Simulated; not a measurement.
CH₃S (SMILES [CH2]S), doublet, geometry from GFN2-xTB; CCSD/STO-3G.

This input is right and runs as meant.

Here is a job for the program.
Input:
```yaml
crystal:
  periodic: [false, false, false]
  atoms:
    - {symbol: C, position_ang: [-1.02146612, 0.46706793, 0.14055695]}
    - {symbol: S, position_ang: [0.49058300, -0.30759629, -0.06036175]}
    - {symbol: H, position_ang: [-1.87838970, -0.16555566, 0.03006651]}
    - {symbol: H, position_ang: [-1.10155858, 1.51833989, -0.04333163]}
    - {symbol: H, position_ang: [1.25941691, 0.76634894, 0.13571148]}
basis:
  gaussian:
    orbitals: STO-3G
magnetization: {spin_polarized: true, initial_magnetization: 1}
correlation: {method: ccsd}
```

It converges to -432.34654 Eh.

Edit:
```diff
     orbitals: STO-3G
-magnetization: {spin_polarized: true, initial_magnetization: 1}
 correlation: {method: ccsd}
```

Question: What happens when this is run?

Answer: The magnetization block was left out for an open shell. The run ends without an error and gives nearly the same energy, -2.8 µEh from the correct input's -432.34654 Eh.

Edit:
Input:
```diff
   atoms:
-    - {symbol: C, position_ang: [-1.02146612, 0.46706793, 0.14055695]}
-    - {symbol: S, position_ang: [0.49058300, -0.30759629, -0.06036175]}
-    - {symbol: H, position_ang: [-1.87838970, -0.16555566, 0.03006651]}
-    - {symbol: H, position_ang: [-1.10155858, 1.51833989, -0.04333163]}
-    - {symbol: H, position_ang: [1.25941691, 0.76634894, 0.13571148]}
+    - {symbol: C, position_ang: [-1.93029121, 0.88263047, 0.26561414]}
+    - {symbol: S, position_ang: [0.92706751, -0.58127275, -0.11406718]}
+    - {symbol: H, position_ang: [-3.54964209, -0.31285486, 0.05681747]}
+    - {symbol: H, position_ang: [-2.08164403, 2.86924656, -0.08188491]}
+    - {symbol: H, position_ang: [2.37995304, 1.44818961, 0.25645753]}
 basis:
```

Question: Predict the outcome of the edited job.

Answer: Coordinates in bohr were typed under position_ang. The run ends without an error, but with the wrong result: -431.80875 Eh against -432.34654 Eh for the correct input (337.5 kcal/mol). Signs: <S^2> 3.38 in place of 0.76.

Edit:
```diff
 crystal:
-  periodic: [false, false, false]
   atoms:
```

Question: Predict the outcome of the edited job.

Answer: periodic was left out. The program stops before any SCF cycle: `Error: YAML parse error: error: line 2 column 3: crystal: missing field 'lattice' (a structure is typed as 'lattice' and 'atoms', a molecule's as 'atoms' in Å alone, or read from a run's directory, 'checkpoint')`.

Edit:
```diff
   gaussian:
-    orbitals: STO-3G
+    orbitals_basis: STO-3G
 magnetization: {spin_polarized: true, initial_magnetization: 1}
```

Question: Predict the outcome of the edited job.

Answer: A key is misspelt. The program stops before any SCF cycle: `Error: YAML parse error: error: line 11 column 5: unknown field 'orbitals_basis', expected one of orbitals, fitting, final_grid, nuclear_model, ghost_atoms, point_charges, symmetry_tolerance_ang, pivot_positions_ang, initial_orbitals, maximum_overlap, occupati`.
